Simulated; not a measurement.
The gradient vanishes at this geometry of S2Si3.

```xyz
5

Si    -2.0649    -0.9800    -0.4533
Si    -0.3224     0.5566    -0.2041
S     -1.0231    -0.8728     1.3979
Si     1.7632     1.4984     0.2661
S      1.6472    -0.2023    -1.0066
```
Charge 0, spin multiplicity 1.

Problem. Is this stationary point a minimum or a saddle point for PBE-D3(BJ)/def2-TZVP, restricted as run? Give the evidence from the Hessian.

Solution. Minimum. Vibrational wavenumbers (cm⁻¹): 52, 83, 144, 250, 322, 342 (the lowest ones). The finite-difference Hessian keeps the D3 coordination weights fixed. Another start of this set ends 19.9 kcal/mol lower at this level (three-dimensional, 6 bonds (2 S with 3 neighbours, 3 Si with 2 neighbours); C2v).  The multiplicity was held at 1; other spin states were not compared, and one may lie lower.
